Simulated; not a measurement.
Results of a calculation; reference values are marked as such.
The table gives one normalised radial function P(r) = r R(r) (large component) of U2+ in [Rn] 5f(5/2: 4, 7/2: 0) (r in bohr). Code: a radial shooting solver on a logarithmic mesh with Libxc functionals. Model: Dirac Kohn-Sham, relativistic LDA (MacDonald-Vosko exchange, VWN5 correlation), spin-unpolarised, spherical densities, finite nucleus; Fermi nuclear charge, rms radius 5.8571 fm.

r           P
0.002396   0.0002
0.003221   0.0004
0.00433    0.0009
0.005822   0.0021
0.007828   0.0047
0.01052    0.0104
0.01415    0.0222
0.01902    0.0457
0.02558    0.0894
0.03439    0.1635
0.04623    0.2727
0.06216    0.3990
0.08357    0.4785
0.1124     0.3997
0.1511     0.0758
0.2031    -0.4012
0.2731    -0.6821
0.3671    -0.4026
0.4936     0.3718
0.6636     1.0758
0.8922     1.1954
1.2        0.8050
1.613      0.3487
2.168      0.0944
2.915      0.0146
3.919      0.0011
5.269      0.0000

Which n and l does it have? It may be an empty orbital.

Answer. n = 5, l = 2: the number of nodes gives n - l - 1 = 2, the rise at small r points to l (this Dirac orbital starts outside the nucleus as r^gamma with gamma = sqrt((l + 1)^2 - (Z/c)^2) = 2.92; the j = 5/2 orbital of l + 1 starts with the same power, but with a smaller coefficient, and then steepens), and the extent must fit the shell. The curve is that of 5d5/2; the two j differ most near the nucleus, where j = l - 1/2 has the larger amplitude, and in heavy atoms j = l - 1/2 is also the more compact. 5d5/2: eigenvalue -103.89 eV, 2 radial nodes at r = 0.159, 0.433 bohr, <r> = 0.900 bohr, 90 % of the charge inside 1.31 bohr.

Time and hardware: the run behind this needed 0.21 s on one thread (processor not recorded).
